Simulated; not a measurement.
Results of a calculation; reference values are marked as such.
The chromium ion Cr3+, 21 electrons, occupied as [Ne] 3s1.75 3p6 3d3 4f0.25 (fractional occupations, a model configuration).

Code: a radial shooting solver on a logarithmic mesh with Libxc functionals. Model: Dirac Kohn-Sham, B86b exchange with PBE correlation, spin-unpolarised, spherical densities, finite nucleus; open shells fill j = l - 1/2 first; Fermi nuclear charge, rms radius 3.6452 fm.

Energy parts (hartree):
total: -1047.87596
kinetic: 1060.28894
electron-nucleus: -2469.51537
Hartree: 408.99889
exchange-correlation: -47.64842

Orbitals (lengths in bohr, moments of r in powers of bohr; r(max) is where P^2 peaks):
[
 {"orbital": "1s1/2", "occ.": "2", "eigenvalue (hartree)": "-217.7679", "<r>": "0.06354", "r(max)": "0.04160", "<1/r>": "23.89", "<r^4>": "0.00007587"},
 {"orbital": "2s1/2", "occ.": "2", "eigenvalue (hartree)": "-26.16591", "<r>": "0.2929", "r(max)": "0.2435", "<1/r>": "5.069", "<r^4>": "0.01803"},
 {"orbital": "2p1/2", "occ.": "2", "eigenvalue (hartree)": "-22.46417", "<r>": "0.2578", "r(max)": "0.1961", "<1/r>": "5.008", "<r^4>": "0.01377"},
 {"orbital": "2p3/2", "occ.": "4", "eigenvalue (hartree)": "-22.14626", "<r>": "0.2607", "r(max)": "0.1985", "<1/r>": "4.932", "<r^4>": "0.01429"},
 {"orbital": "3s1/2", "occ.": "1.75", "eigenvalue (hartree)": "-4.27508", "<r>": "0.8843", "r(max)": "0.7714", "<1/r>": "1.598", "<r^4>": "1.291"},
 {"orbital": "3p1/2", "occ.": "2", "eigenvalue (hartree)": "-3.23375", "<r>": "0.9269", "r(max)": "0.7843", "<1/r>": "1.482", "<r^4>": "1.722"},
 {"orbital": "3p3/2", "occ.": "4", "eigenvalue (hartree)": "-3.19389", "<r>": "0.9347", "r(max)": "0.7908", "<1/r>": "1.465", "<r^4>": "1.779"},
 {"orbital": "3d3/2", "occ.": "3", "eigenvalue (hartree)": "-1.55995", "<r>": "1.080", "r(max)": "0.7837", "<1/r>": "1.187", "<r^4>": "4.481"},
 {"orbital": "3d5/2", "occ.": "0", "eigenvalue (hartree)": "-1.55573", "<r>": "1.082", "r(max)": "0.7857", "<1/r>": "1.184", "<r^4>": "4.523"},
 {"orbital": "4s1/2", "occ.": "0", "eigenvalue (hartree)": "-1.12126", "<r>": "2.389", "r(max)": "2.151", "<1/r>": "0.5580", "<r^4>": "61.36"},
 {"orbital": "4p1/2", "occ.": "0", "eigenvalue (hartree)": "-0.88681", "<r>": "2.716", "r(max)": "2.424", "<1/r>": "0.4881", "<r^4>": "105.1"},
 {"orbital": "4p3/2", "occ.": "0", "eigenvalue (hartree)": "-0.88153", "<r>": "2.732", "r(max)": "2.440", "<1/r>": "0.4847", "<r^4>": "107.6"},
 {"orbital": "4f5/2", "occ.": "0.25", "eigenvalue (hartree)": "-0.36923", "<r>": "4.873", "r(max)": "4.425", "<1/r>": "0.2341", "<r^4>": "1054"},
 {"orbital": "4f7/2", "occ.": "0", "eigenvalue (hartree)": "-0.36923", "<r>": "4.873", "r(max)": "4.425", "<1/r>": "0.2341", "<r^4>": "1054"}
]

The highest occupied level is 4f5/2 at -10.047 eV. The configuration is held as typed, so some empty levels lie below it. The density falls to 0.001 e/bohr^3 at r = 2.86 bohr. Summed over all electrons, <r^2> = 19.38 bohr^2, which gives a Langevin (diamagnetic) susceptibility term of -15.3 x 10^-6 cm^3/mol. The electron density at the nucleus is 1.143e+04 e/bohr^3.

Timing: the calculation behind this took 0.11 s of wall time on one thread (processor not recorded).
